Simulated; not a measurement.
Results of a calculation; reference values are marked as such.
Coulomb parameter of the 6d shell of the rutherfordium ion Rf+ in the model configuration [Rn] 5f14 6d1.5 7s1.5, as a second difference U = [E(n + 0.5) + E(n - 0.5) - 2 E(n)] / (0.5)^2 with all orbitals relaxed. "Bare": the charge of the atom changes with n. "Screened": the 7s shell takes up the change at fixed total charge, which measures U(6d,6d) + U(7s,7s) - 2 U(6d,7s). Level of theory: scalar-relativistic Kohn-Sham, PBE, spin-unpolarised, spherical densities, point nucleus (a radial shooting solver on a logarithmic mesh with Libxc functionals).

| case | configuration | E - E(n) (eV) |
|---|---|---|
| start | [Rn] 5f14 6d1.5 7s1.5 | 0.000 |
| bare +0.5 | [Rn] 5f14 6d2 7s1.5 | -3.524 |
| bare -0.5 | [Rn] 5f14 6d1 7s1.5 | 5.507 |
| screened +0.5 | [Rn] 5f14 6d2 7s1 | 1.655 |
| screened -0.5 | [Rn] 5f14 6d1 7s2 | -1.599 |

U(bare) = 7.933 eV, U(screened by 7s) = 0.222 eV, against the Slater integral F0(6d,6d) = 9.945 eV with frozen orbitals.

Timing: 5 timed runs behind this took 0.23 to 0.26 s of wall time each (median 0.24 s), on one thread (processor not recorded).
